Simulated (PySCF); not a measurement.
**Levels of Pa⁸⁸⁺ from EOM-EA-GCCSD**

Reference: closed-shell Pa⁸⁹⁺, 1s2; one electron is added. Calculated with PySCF 2.14, two-component X2C-1e with screened spin-orbit coupling, an uncontracted even-tempered set (15 s from 40 bohr⁻², ratio 2.6; 13 p from 52 bohr⁻², ratio 2.6; 6 d from 53 bohr⁻², ratio 2.8; 3 f from 2200 bohr⁻², ratio 2.8); frozen nothing; the 26 highest virtual spinors dropped; of the others 56 kept and the rest restored at second order. No Breit or QED terms. Binding energies in eV.

```tsv
level	Koopmans	second order	EOM-CCSD
2s1/2	32026.3	32026.7	32026.7
2p1/2	31770.3	31770.9	31770.9
2p3/2	27745.6	27746.0	27746.0
```

Electric-dipole lines between these computed levels:

| lower | upper | ΔE (eV) | vacuum wavelength (nm) |
| --- | --- | --- | --- |
| 2s1/2 | 2p1/2 | 255.76 | 4.848 |
| 2s1/2 | 2p3/2 | 4280.7 | 0.2896 |

For comparison, the ionisation energy of Pa⁸⁸⁺ is 31971.6 ± 0.6 eV (theoretical estimate listed by NIST; NIST Atomic Spectra Database, ionization energies).

Only part of the computed levels is shown.
